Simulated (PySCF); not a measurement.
# Exercise with solution: oscillator strength and radiative lifetime

Al2(mu-OMe)2(F)4 (C₂H₆Al₂F₄O₂), SMILES C[O][Al]([F])[F].C[O][Al]([F])[F] (of the two monomers; the molecule is their bridged dimer), neutral, multiplicity 1.

Coordinates come from a r2SCAN-D4/def2-SVP optimisation. The isomer is the one that the SMILES or the coordinates give; other isomers of the formula were not compared. The values are those of a single conformer.

TDDFT-CAM-B3LYP/def2-SVP in PySCF 2.14.0 puts the first singlet state with f over 0.02 at 9.53 eV (vertical), with the transition dipole (0.000, 0.000, -0.340) in atomic units.

Question: Find the oscillator strength, the wavelength and the radiative lifetime that this transition would have in vacuum if emission retraced absorption.

Answer: 
|μ|² = 0.1156 au, so |μ| = 0.86 D. ΔE = 9.53/27.211 = 0.3502 hartree. f = (2/3) ΔE |μ|² = 0.027 (the program prints 0.027).
λ = 1239.84/9.53 = 130 nm; ν = 76865 cm⁻¹.
Einstein's coefficient A = 0.6670 ν² f s⁻¹ (ν in cm⁻¹) = 1.1e8 s⁻¹, so τ = 1/A = 9.4 ns. This state is S5; the lower singlets have f = 0.000, 0.000, 0.000, 0.000. The figure is the radiative limit of this one transition; relaxation, internal conversion, crossing to triplets and a medium change what is measured.
